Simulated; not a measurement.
The mean radii <r> (bohr) of the occupied orbitals of an atom or ion are listed with their occupations. Calculated with a radial shooting solver on a logarithmic mesh with Libxc functionals: Dirac Kohn-Sham, BLYP, spin-unpolarised, spherical densities, point nucleus.

| orbital | occ. | <r> |
|---|---|---|
| 1s1/2 | 2 | 0.01177 |
| 2s1/2 | 2 | 0.04852 |
| 2p1/2 | 2 | 0.03875 |
| 2p3/2 | 4 | 0.05030 |
| 3s1/2 | 2 | 0.1264 |
| 3p1/2 | 2 | 0.1181 |
| 3p3/2 | 4 | 0.1380 |
| 3d3/2 | 4 | 0.1184 |
| 3d5/2 | 6 | 0.1240 |
| 4s1/2 | 2 | 0.2601 |
| 4p1/2 | 2 | 0.2555 |
| 4p3/2 | 4 | 0.2870 |
| 4d3/2 | 4 | 0.2749 |
| 4d5/2 | 6 | 0.2832 |
| 4f5/2 | 0.428571 | 0.2556 |
| 4f7/2 | 0.571429 | 0.2593 |
| 5s1/2 | 1 | 0.4586 |

Name the element and its charge. Open shells, if any, are shared by 2j + 1.

Answer. Z = 101, mendelevium, charge +53: Md53+ in [Kr] 4d10 4f1 5s1. The 1s radius gives Z: for a bare nucleus <r> = (2 gamma + 1)/(2Z) with gamma = sqrt(1 - (Z/c)^2), 0.01164 bohr for Z = 101, and screening makes it slightly larger (0.01177 here). The occupations add up to 48, and the charge is Z minus that.

Cost: the run behind this took 0.09 s of wall time on one thread (processor not recorded).
